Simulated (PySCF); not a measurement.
## Nuclear quadrupole coupling in `C/C(=C/C(F)(F)F)[SiH](N)N`

Species: C₄H₉F₃N₂Si.
Structure used (GFN2-xTB), in Å, numbered top down from 1:
```
atom  x, y, z in Å
C1    -0.3884   -1.9636    0.0290
C2    -0.5416   -0.4780    0.0021
C3    -1.7490    0.0528    0.1612
C4    -2.0263    1.5144    0.1697
F5    -3.3289    1.7739    0.3755
F6    -1.7084    2.1335   -0.9874
F7    -1.3624    2.1844    1.1369
Si8    1.0803    0.5206   -0.1922
N9     1.9098   -0.3628   -1.4239
N10    2.1177    0.4157    1.1789
H11   -1.3483   -2.4721    0.0945
H12    0.2216   -2.2465    0.8853
H13    0.1390   -2.2932   -0.8629
H14   -2.6400   -0.5473    0.2976
H15    0.8557    1.9455   -0.4030
H16    2.8827   -0.1368   -1.5541
H17    1.4643   -0.4386   -2.3246
H18    1.8325    0.8635    2.0332
H19    2.5802   -0.4562    1.3767
```

Field gradients from the PBE0/pcSseg-1 density (PySCF, non-relativistic), principal values in atomic units, ordered |Vxx| ≤ |Vyy| ≤ |Vzz|:

```csv
atom,Vxx,Vyy,Vzz
N9,0.2807,0.6068,-0.8875
N10,0.2956,0.6121,-0.9078
```

Q: Find the asymmetry η = (Vxx − Vyy)/Vzz and the couplings χ = eQV/h (234.96 MHz × Q in barn × V in au), with Q(14N) = 0.02044 b.

A: 
```
atom             environment  nucleus     η  χzz (MHz)  χxx (MHz)  χyy (MHz)
  N9  silicon-bound nitrogen      14N  0.37     -4.262      1.348      2.914
 N10  silicon-bound nitrogen      14N  0.35     -4.360      1.420      2.940
```

Q: What is Vzz at N10 in SI units (1 au = 9.71736 × 10²¹ V/m²)?

A: -0.9078 au = -8.821 × 10²¹ V/m².

Q: And the gradient at the other heavy atoms, for which no coupling is worked out here?

A: 
```csv
atom,environment,Vzz (au),η
C1,allylic carbon,0.088,0.50
C2,fully substituted alkene carbon,0.466,0.41
C3,alkene CH carbon,-0.207,0.60
C4,CF3 carbon,-0.459,0.03
F5,fluorine of a CF3 group,2.908,0.05
F6,fluorine of a CF3 group,2.917,0.06
F7,fluorine of a CF3 group,2.900,0.06
Si8,SiH silicon,-0.295,0.27
```

Were the hydrogens deuterons (Q(2H) = 0.00286 b), χzz would run from 108 kHz (H15) to 290 kHz (H18 and H19).

The structure is a single GFN2-xTB conformer in the gas phase; no vibrational or solvent corrections. GFN2-xTB frequencies show an imaginary mode (29i cm⁻¹), so this geometry is no minimum at that level. GFN2-xTB bond lengths can be off by several hundredths of an ångström, more for odd bonds, and the gradients follow them. The basis is small and wasn't made for field gradients, so the couplings can be 20 % off.

The PBE0/pcSseg-1 NMR shielding run behind this (19 atoms in its input) needed 1.7 min (wall time) on one thread of Arm Neoverse N1, with a peak memory of 0.98 GiB. The host was shared with other jobs, which can slow a run.
